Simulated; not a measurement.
`O[Si](O)(O)O[SiH2]F` + `OC(O)F` → `OC(F)O[SiH2]F` + `O[Si](O)(O)O`  (ligand exchange at the Si–O bond)

Gas-phase electronic energies from the program, PBE0-D4/def2-TZVP geometries. CCSD(T)/CBS is the MP2 limit (def2-TZVPP, def2-QZVPP) plus CCSD(T) − MP2 in def2-TZVPP, frozen cores. This one scheme is used for every species. DFT in def2-TZVPP. B3LYP here is the variant with VWN-RPA as its local correlation; programs differ in this. Each species was taken in one conformer, which may not be the lowest.

`O[Si](O)(O)O[SiH2]F`:

Cartesian coordinates in Å:
```
O -0.573 -0.903 1.742
Si -0.714 0.251 0.605
O -2.246 0.599 0.171
O -0.068 1.623 1.191
O 0.068 -0.338 -0.693
Si 1.513 -0.708 -1.326
F 2.025 0.530 -2.191
H -0.833 -0.670 2.635
H -2.703 -0.026 -0.392
H -0.330 2.445 0.774
H 1.346 -1.850 -2.247
H 2.516 -0.953 -0.268
```

`OC(O)F`:

Z-matrix (Å, degrees):
```
C
O 1 1.368
F 1 1.359 2 110.7
O 1 1.380 2 113.2 3 -117.0
H 1 1.095 2 106.9 3 117.6
H 2 0.966 1 107.6 3 63.9
H 4 0.962 1 107.9 2 -60.7
```

`OC(F)O[SiH2]F`:

```xyz
10

O     0.145   -1.046   -2.044
C     0.555   -0.494   -0.881
F     1.139    0.737   -1.108
O    -0.509   -0.302   -0.027
Si   -0.524    0.556    1.375
F     0.580   -0.038    2.360
H    -0.646   -0.579   -2.339
H     1.325   -1.136   -0.447
H    -0.204    1.980    1.162
H    -1.861    0.323    1.949
```

`O[Si](O)(O)O`:

Cartesian coordinates in Å:
```
O -0.852 -0.979 0.987
Si 0.000 0.000 0.000
O -0.178 1.512 0.586
O -0.495 0.048 -1.553
O 1.524 -0.580 -0.020
H -1.675 -0.630 1.333
H 0.014 2.231 -0.017
H -0.198 -0.665 -2.120
H 1.859 -0.936 0.804
```

Question: Is it downhill or uphill in electronic energy at CCSD(T)/CBS, and by how much? (Best estimate.)

Answer: the program gave: Uphill: ΔE = +18.0 kJ/mol.

Question: What do these levels give: PBE-D4, B2PLYP, PBE, B3LYP, HF/def2-TZVPP, SCS-MP2/def2-TZVPP, CCSD/def2-TZVPP, CCSD(T)/def2-TZVPP, HF/def2-QZVPP, MP2/def2-QZVPP, HF/CBS(def2), MP2/CBS(def2)? (Estimate.)

Answer: The calculation gave: PBE-D4 14.8, B2PLYP 16.6, PBE 13.4, B3LYP 16.3, HF/def2-TZVPP 23.6, SCS-MP2/def2-TZVPP 18.1, CCSD/def2-TZVPP 19.0, CCSD(T)/def2-TZVPP 17.8, HF/def2-QZVPP 24.7, MP2/def2-QZVPP 17.4, HF/CBS(def2) 24.9, MP2/CBS(def2) 17.1 kJ/mol.

Largest T1 diagnostic among the species: 0.012.

In def2-TZVPP, CCSD(T) changes the Hartree–Fock value by −5.8 kJ/mol (the triples alone add −1.2 kJ/mol) and MP2 changes it by −6.7 kJ/mol.

Wall-clock times of runs on species here (7 to 12 atoms): PBE-D4/def2-TZVPP single point (4 runs), 1.8 to 14 s each on 2 to 4 threads, plus one NVIDIA H100 GPU for one of the runs; MP2/def2-QZVPP single point (3 runs), 12 to 21 s each on 2 to 4 threads, plus one NVIDIA H100 GPU for one of the runs; CCSD(T)/def2-TZVPP single point (4 runs), 10 s to 2.6 min each on 2 to 4 threads, plus one NVIDIA H100 GPU for 2 of the runs; PBE0-D4/def2-TZVP vibrational analysis (2 runs), 60 s to 4.1 min each on 2 threads. They ran on Arm Neoverse V1 or Intel Xeon Platinum 8488C (where recorded). Some hosts and some GPUs were shared, so the times are rough. The program was a development build.
